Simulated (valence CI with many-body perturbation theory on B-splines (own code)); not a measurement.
## Level structure of No68+

Calculated by valence CI with perturbative core correlation (CI+MBPT): six valence electrons over a frozen Dirac-Fock core [Ar] 3d10, a basis of 9 s, 9 p, 8 d, 6 f, 3 g, 1 h functions for each j, with the one-electron correlation potential Σ1, the two-electron term Σ2, the three-electron term Σ3, Breit, model QED; selected CI, second order for the rest, scaled by the run's own slope (own B-spline code, finite nucleus).

The last digits are not significant, and no measured levels were compared; by estimate large intervals hold to a few tenths of a per cent, small ones and those within an open d or f shell to about a per cent. Among the levels kept, up to 680 cm⁻¹ of a level comes from second order outside the variational space, and about a tenth of that is noise between levels of different J, which matters for small intervals.

Levels 1 to 40 of 40, with energies above the lowest level, (4s^2 4p1/2^2 4p3/2^2) J=2. "Leading %" is the weight of the configuration and term that name the level; weights of strongly mixed levels are sums over their largest components and can fall short, and the name can then belong to a minority configuration. In the jj column 3d3/2^4 stands for four electrons in 3d with j = 3/2.

| No. | Configuration | Term | J | E (Ry) | Leading % | Second component | Leading jj |
| --- | --- | --- | --- | --- | --- | --- | --- |
| 1 | 4s2.4p4 | 3P | 2 | 0.000 | 67 | 32 % 4s2.4p4 1D | 4s^2 4p1/2^2 4p3/2^2 (100 %) |
| 2 | 4s2.4p4 | 1S | 0 | 1.035 | 65 | 34 % 4s2.4p4 3P | 4s^2 4p1/2^2 4p3/2^2 (100 %) |
| 3 | 4s2.4p3.4d | 3D° | 2 | 18.991 | 33 | 19 % 4s2.4p3.4d 3F° | 4s^2 4p1/2^2 4p3/2 4d3/2 (99 %) |
| 4 | 4s2.4p3.4d | 3P° | 0 | 19.348 | 65 | 24 % 4s2.4p3.4d 5D° | 4s^2 4p1/2^2 4p3/2 4d3/2 (100 %) |
| 5 | 4s2.4p3.4d | 3D° | 1 | 19.455 | 35 | 28 % 4s2.4p3.4d 3P° | 4s^2 4p1/2^2 4p3/2 4d3/2 (99 %) |
| 6 | 4s2.4p3.4d | 3F° | 3 | 19.480 | 27 | 22 % 4s2.4p3.4d 3G° | 4s^2 4p1/2^2 4p3/2 4d3/2 (99 %) |
| 7 | 4s2.4p3.4d | 3F° | 4 | 26.934 | 51 | 24 % 4s2.4p3.4d 5D° | 4s^2 4p1/2^2 4p3/2 4d5/2 (100 %) |
| 8 | 4s2.4p3.4d | 3D° | 2 | 27.487 | 34 | 22 % 4s2.4p3.4d 3P° | 4s^2 4p1/2^2 4p3/2 4d5/2 (99 %) |
| 9 | 4s2.4p3.4d | 3D° | 3 | 28.625 | 46 | 16 % 4s2.4p3.4d 1F° | 4s^2 4p1/2^2 4p3/2 4d5/2 (99 %) |
| 10 | 4s2.4p3.4d | 3D° | 1 | 29.099 | 33 | 29 % 4s2.4p3.4d 3P° | 4s^2 4p1/2^2 4p3/2 4d5/2 (99 %) |
| 11 | 4s2.4p2.4d2 | 3F | 2 | 38.365 | 40 | 21 % 4s2.4p2.4d2 5G | 4s^2 4p1/2^2 4d3/2^2 (99 %) |
| 12 | 4s2.4p2.4d2 | 3P | 0 | 39.468 | 59 | 25 % 4s2.4p2.4d2 5D | 4s^2 4p1/2^2 4d3/2^2 (99 %) |
| 13 | 4s2.4p4 | 3P | 1 | 39.832 | 99 |  | 4s^2 4p1/2 4p3/2^3 (99 %) |
| 14 | 4s2.4p4 | 1D | 2 | 40.294 | 67 | 32 % 4s2.4p4 3P | 4s^2 4p1/2 4p3/2^3 (99 %) |
| 15 | 4s2.4p2.4d2 | 3F | 3 | 46.667 | 31 | 18 % 4s2.4p2.4d2 5G | 4s^2 4p1/2^2 4d3/2 4d5/2 (92 %) |
| 16 | 4s2.4p2.4d2 | 1G | 4 | 46.908 | 20 | 18 % 4s2.4p2.4d2 3H | 4s^2 4p1/2^2 4d3/2 4d5/2 (79 %) |
| 17 | 4s2.4p2.4d2 | 3F | 2 | 47.156 | 20 | 15 % 4s2.4p2.4d2 3P | 4s^2 4p1/2^2 4d3/2 4d5/2 (93 %) |
| 18 | 4s2.4p2.4d2 | 3P | 1 | 47.485 | 38 | 31 % 4s2.4p2.4d2 5D | 4s^2 4p1/2^2 4d3/2 4d5/2 (99 %) |
| 19 | 4s2.4p3.4f | 3F | 3 | 48.669 | 30 | 18 % 4s2.4p3.4f 3G | 4s^2 4p1/2^2 4p3/2 4f5/2 (92 %) |
| 20 | 4s2.4p3.4f | 3F | 2 | 49.065 | 37 | 20 % 4s2.4p3.4f 3D | 4s^2 4p1/2^2 4p3/2 4f5/2 (94 %) |
| 21 | 4s2.4p3.4f | 3D | 1 | 49.249 | 59 | 24 % 4s2.4p3.4f 5F | 4s^2 4p1/2^2 4p3/2 4f5/2 (99 %) |
| 22 | 4s2.4p3.4f | 3G | 4 | 49.665 | 24 | 14 % 4s2.4p3.4f 3H | 4s^2 4p1/2^2 4p3/2 4f5/2 (73 %) |
| 23 | 4s2.4p3.4f | 3G | 5 | 51.417 | 52 | 24 % 4s2.4p3.4f 5F | 4s^2 4p1/2^2 4p3/2 4f7/2 (99 %) |
| 24 | 4s2.4p3.4f | 3F | 3 | 51.441 | 33 | 21 % 4s2.4p3.4f 3D | 4s^2 4p1/2^2 4p3/2 4f7/2 (99 %) |
| 25 | 4s2.4p3.4f | 3F | 4 | 51.553 | 42 | 18 % 4s2.4p3.4f 1G | 4s^2 4p1/2^2 4p3/2 4f7/2 (84 %) |
| 26 | 4s2.4p3.4f | 1D | 2 | 52.324 | 27 | 19 % 4s2.4p3.4f 3F | 4s^2 4p1/2^2 4p3/2 4f7/2 (96 %) |
| 27 | 4s.4p5 | 3P° | 2 | 53.616 | 94 |  | 4s 4p1/2^2 4p3/2^3 (94 %) |
| 28 | 4s.4p5 | 1P° | 1 | 55.056 | 54 | 32 % 4s.4p5 3P° | 4s 4p1/2^2 4p3/2^3 (86 %) |
| 29 | 4s2.4p2.4d2 | 3F | 4 | 55.951 | 31 | 12 % 4s2.4p2.4d2 5D | 4s^2 4p1/2^2 4d5/2^2 (92 %) |
| 30 | 4s2.4p2.4d2 | 3P | 2 | 56.180 | 21 | 16 % 4s2.4p2.4d2 3F | 4s^2 4p1/2^2 4d5/2^2 (96 %) |
| 31 | 4s2.4p2.4d2 | 3P | 0 | 57.140 | 62 | 21 % 4s2.4p2.4d2 1S | 4s^2 4p1/2^2 4d5/2^2 (98 %) |
| 32 | 4s2.4p3.4d | 3F° | 2 | 58.284 | 44 | 29 % 4s2.4p3.4d 5D° | 4s^2 4p1/2 4p3/2^2 4d3/2 (99 %) |
| 33 | 4s2.4p3.4d | 5D° | 1 | 58.311 | 43 | 42 % 4s2.4p3.4d 3D° | 4s^2 4p1/2 4p3/2^2 4d3/2 (97 %) |
| 34 | 4s2.4p3.4d | 5D° | 0 | 58.396 | 55 | 22 % 4s2.4p3.4d 3P° | 4s^2 4p1/2 4p3/2^2 4d3/2 (99 %) |
| 35 | 4s2.4p3.4d | 3G° | 3 | 58.738 | 36 | 27 % 4s2.4p3.4d 3F° | 4s^2 4p1/2 4p3/2^2 4d3/2 (98 %) |
| 36 | 4s2.4p3.4d | 3G° | 4 | 59.120 | 50 | 38 % 4s2.4p3.4d 1G° | 4s^2 4p1/2 4p3/2^2 4d3/2 (99 %) |
| 37 | 4s2.4p3.4d | 3F° | 2 | 59.828 | 68 | 19 % 4s2.4p3.4d 1D° | 4s^2 4p1/2 4p3/2^2 4d3/2 (98 %) |
| 38 | 4s2.4p3.4d | 3D° | 3 | 60.768 | 35 | 26 % 4s2.4p3.4d 1F° | 4s^2 4p1/2 4p3/2^2 4d3/2 (98 %) |
| 39 | 4s2.4p3.4d | 3D° | 2 | 60.981 | 33 | 29 % 4s2.4p3.4d 3P° | 4s^2 4p1/2 4p3/2^2 4d3/2 (95 %) |
| 40 | 4s2.4p3.4d | 3P° | 1 | 61.196 | 39 | 35 % 4s2.4p3.4d 3S° | 4s^2 4p1/2 4p3/2^2 4d3/2 (92 %) |

The ionisation energy to 4s2.4p3 2P°_3/2 of the next ion comes out as 5028.8 eV (NIST: 5030 ± 50 eV (theoretical)). All 40 levels together are meant to be complete up to 61.485 Ry.

Timing: the calculation behind this needed 12 min on one thread of Intel Xeon at 2.3 GHz. The host was shared with other jobs, which can slow a run.
